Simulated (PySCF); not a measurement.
Gas-phase reaction: BrF + C2F5 → CF3Br + CF3

Energies from PySCF, thermal terms from the rigid-rotor harmonic-oscillator model, ideal gas at 1 bar. † marks an energy on the PBE0/def2-TZVP geometry and frequencies; other levels use their own. CCSD(T) freezes the core. Open shells (unrestricted): C2F5 (multiplicity 2), CF3 (multiplicity 2); the rest are closed-shell singlets. B3LYP is the form with VWN-RPA correlation. Br: all electrons, no relativistic terms. C2F5: computed as isolated molecules; such fragments, hydroxides, amides, oligomers or adducts are transient or little studied in the gas. CCSD(T) isn't extrapolated to the basis-set limit.

```
level              ΔH°(298 K), kJ
-----------------  --------------
B3LYP/def2-TZVP†             -159
BLYP/def2-TZVP†              -150
CCSD(T)/def2-SVP†      (withheld)
HF/def2-TZVP†          (withheld)
M06-2X/def2-TZVP†      (withheld)
PBE/def2-SVP           (withheld)
PBE/def2-TZVP†               -163
PBE0/def2-SVP†               -188
LDA/def2-TZVP†               -177
```

**Question.** Fill in the missing entries.

**Answer.** 
- CCSD(T)/def2-SVP†, ΔH°(298 K), kJ: -182
- HF/def2-TZVP†, ΔH°(298 K), kJ: -180
- M06-2X/def2-TZVP†, ΔH°(298 K), kJ: -174
- PBE/def2-SVP, ΔH°(298 K), kJ: -179
